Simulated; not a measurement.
The numbers below are computed, except where a source is named.
Lu IV, configuration [Kr] 4d10 4f14 5s2 5p5 6s1 (not the ground configuration).

Code: a radial shooting solver on a logarithmic mesh with Libxc functionals. Model: Dirac Kohn-Sham, LDA (Slater exchange, Perdew-Wang correlation), spin-unpolarised, spherical densities, finite nucleus; open shells are shared between the two j in proportion to 2j + 1; Fermi nuclear charge, rms radius 5.37 fm.

Energy parts (Ry):
total: -29135.0840
kinetic: 32457.8039
electron-nucleus: -72297.4284
Hartree: 11288.8273
exchange-correlation: -584.2868

Orbitals (lengths in bohr, moments of r in powers of bohr; r(max) is where P^2 peaks; r(90%) holds 90 % of the orbital's charge):
| orbital | occ. | eigenvalue (Ry) | r(max) | r(90%) |
|---|---|---|---|---|
| 1s1/2 | 2 | -4639.427 | 0.01214 | 0.0351 |
| 2s1/2 | 2 | -791.4202 | 0.06955 | 0.127 |
| 2p1/2 | 2 | -755.9055 | 0.05193 | 0.112 |
| 2p3/2 | 4 | -673.8609 | 0.05846 | 0.122 |
| 3s1/2 | 2 | -181.1673 | 0.1962 | 0.312 |
| 3p1/2 | 2 | -165.3861 | 0.1839 | 0.304 |
| 3p3/2 | 4 | -147.8909 | 0.1975 | 0.324 |
| 3d3/2 | 4 | -120.9497 | 0.1551 | 0.296 |
| 3d5/2 | 6 | -117.1258 | 0.1589 | 0.302 |
| 4s1/2 | 2 | -37.96143 | 0.4467 | 0.688 |
| 4p1/2 | 2 | -31.53193 | 0.4474 | 0.707 |
| 4p3/2 | 4 | -27.53900 | 0.4764 | 0.755 |
| 4d3/2 | 4 | -16.93465 | 0.4759 | 0.815 |
| 4d5/2 | 6 | -16.20596 | 0.4852 | 0.832 |
| 4f5/2 | 6 | -3.20669 | 0.4653 | 1.20 |
| 4f7/2 | 8 | -3.09315 | 0.4707 | 1.22 |
| 5s1/2 | 2 | -6.88523 | 1.039 | 1.66 |
| 5p1/2 | 1.66667 | -5.05850 | 1.123 | 1.87 |
| 5p3/2 | 3.33333 | -4.51119 | 1.207 | 2.01 |
| 6s1/2 | 1 | -1.99904 | 2.547 | 3.92 |

The highest occupied level is 6s1/2 at -27.198 eV. The density falls to 0.001 e/bohr^3 at r = 3.85 bohr. Summed over all electrons, <r^2> = 37.55 bohr^2, which gives a Langevin (diamagnetic) susceptibility term of -29.7 x 10^-6 cm^3/mol. The electron density at the nucleus is 1.107e+06 e/bohr^3.

The calculation behind this took 0.14 s (wall time) on one thread of Arm Neoverse V2. The host was shared, so the time is rough.
